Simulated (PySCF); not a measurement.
**Computed properties of In(H)3(OMe2) (C2H9InO), SMILES COC.[InH3] (of its parts, which are bonded in the computed structure), neutral, multiplicity 1**

In(H)3(OMe2) (C2H9InO), SMILES COC.[InH3] (of its parts, which are bonded in the computed structure), neutral, multiplicity 1. Geometry optimised at B3LYP-D3(BJ)/def2-SVP. The structure was generated by enumeration; whether it is a known compound was not checked. The def2 effective core potentials stand for the cores of In; spin–orbit coupling is left out. Other conformers were not sampled. All values are computed for the isolated molecule unless a solvent is named; none is compared with measurement here.

**Structure.** The optimised structure has Cs symmetry. All 33 harmonic modes at B3LYP-D3(BJ)/def2-SVP (PySCF) are real, so it is a minimum.

**Vibrations.** The strongest infrared lines (harmonic, unscaled, degenerate partners summed) lie at 1734 cm⁻¹ (331 km/mol, H 99 %), 1720 cm⁻¹ (315 km/mol, H 99 %), 635 cm⁻¹ (285 km/mol, H 97 %). The softest mode is at 52 cm⁻¹ and the zero-point energy is 61.9 kcal/mol.

**Electronic structure.** CAM-B3LYP/def2-TZVP (PySCF) places the frontier levels at -8.75 and 0.38 eV, a gap of 9.13 eV, and gives a dipole moment of 3.85 D and a mean polarisability of 70.4 bohr³. PBE/def2-TZVP (PySCF) at the same geometry gives -6.22 and -1.18 eV, so its gap is 4.09 eV narrower. An orbital gap is neither the optical nor the fundamental gap.

**Excitations.** TDDFT-CAM-B3LYP/def2-SVPD (PySCF) has S1 at 5.89 eV (211 nm, f = 0.003, weak); the most intense of the 10 singlets computed lies at 7.11 eV (f = 0.20). T1 (TDA) is at 5.44 eV. TDDFT-PBE/def2-SVPD (PySCF) puts S1 at 5.18 eV. No vertical singlet excitation falls in the visible range (under 3.1 eV).
